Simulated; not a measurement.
Removal energies from neutral fermium, [Rn] 5f12 7s2, by Delta-SCF beside the eigenvalue of the level emptied. All-electron calculation, scalar-relativistic Kohn-Sham, LDA (Slater exchange, Perdew-Wang correlation), spin-polarised, spherical densities, finite nucleus; Fermi nuclear charge, rms radius of each element as measured or else 0.836 A^(1/3) + 0.57 fm. Program: a radial shooting solver on a logarithmic mesh with Libxc functionals. Open shells are filled with parallel spins first.

| removed from | final configuration | Delta-SCF (eV) | -eigenvalue (eV) |
|---|---|---|---|
| 7s | [Rn] 5f12 7s1 | 6.755 | 4.204 |
| 5f | [Rn] 5f11 7s2 | 10.680 | 4.610 |
| 6p | [Hg] 5f12 6p5 7s2 | 29.787 | 24.810 |
| 6s | [Xe] 4f14 5d10 5f12 6s1 6p6 7s2 | 65.228 | 59.576 |

Timing: 5 timed runs behind this took 0.72 to 7.1 s of wall time each (median 0.73 s), on one thread (processor not recorded).
